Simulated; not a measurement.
Reactions of `[AlH2][CH2][SiH2][SeH]`.

Isolated molecules relaxed with PBE0-D4/def2-TZVP; ΔE leaves out vibrations. CCSD(T)/CBS adds triple-zeta CCSD(T) − MP2 to the extrapolated MP2 energy (def2 sets, frozen cores). This one scheme is used for every species. For Se outer-core shells are correlated without core-valence functions, which leaves a few kJ/mol of doubt a bond. Scalar relativity is left out up to krypton. Each species was taken in one conformer, which may not be the lowest. Close contacts that the SMILES don't draw, and that count in the energies: Se···Al 2.70 Å in `[AlH2][CH2][SiH2][SeH]`; Al···Cl 2.52 Å in `C[SiH](Cl)[SiH2][AlH2]`.

```
                                                                                   reaction  HF/CBS(def2) (kJ/mol)  CCSD(T)/CBS(def2) (kJ/mol)
                            `[AlH2][CH2][SiH2][SeH]` + H–F → `F[SiH2][SeH]` + `[CH3][AlH2]`                   -133                         -79
                `[AlH2][CH2][SiH2][SeH]` + `C[SiH3]` → `[CH3][AlH2]` + `[SiH3]C[SiH2][SeH]`                     27                          45
                      `[AlH2][CH2][SiH2][SeH]` + SiH₄ → `[SiH3][SeH]` + `[AlH2][CH2][SiH3]`                     17                          45
                      `[AlH2][CH2][SiH2][SeH]` + `FBF` → `FB(F)[SeH]` + `[AlH2][CH2][SiH3]`                     32                          55
                               `[AlH2][CH2][SiH2][SeH]` + H–F → `F[SiH2][CH2][AlH2]` + H₂Se                    -88                         -35
                               `[AlH2][CH2][SiH2][SeH]` + HCl → `ClC[SiH2][SeH]` + `[AlH3]`                     92                         127
   `[AlH2][CH2][SiH2][SeH]` + `F[SiH2][SiH3]` → `F[SiH]([SiH3])[CH2][AlH2]` + `[SiH3][SeH]`                     23                          25
                      `[AlH2][CH2][SiH2][SeH]` + `CBCC` → `CCB[SeH]` + `C[SiH2][CH2][AlH2]`                      6                          17
`[AlH2][CH2][SiH2][SeH]` + `C[SiH](Cl)[SiH2]O` → `C[SiH](Cl)[SiH2][AlH2]` + `OC[SiH2][SeH]`                    213                         208
                               `[AlH2][CH2][SiH2][SeH]` + CH₄ → `C[SiH2][CH2][AlH2]` + H₂Se                     86                         110
```

Largest T1 diagnostic: 0.013, for `FBF`.

Wall times of runs on species here (2 to 13 atoms): PBE0-D4/def2-TZVP relaxation (25 runs), 0.65 to 69 s each; PBE0-D4/def2-TZVP vibrational analysis (19 runs), 1.2 s to 4.2 min each. They ran on 2 to 4 threads of various AMD EPYC, Arm Neoverse and Intel Xeon processors (where recorded). Some hosts were shared, and the program was a development build.
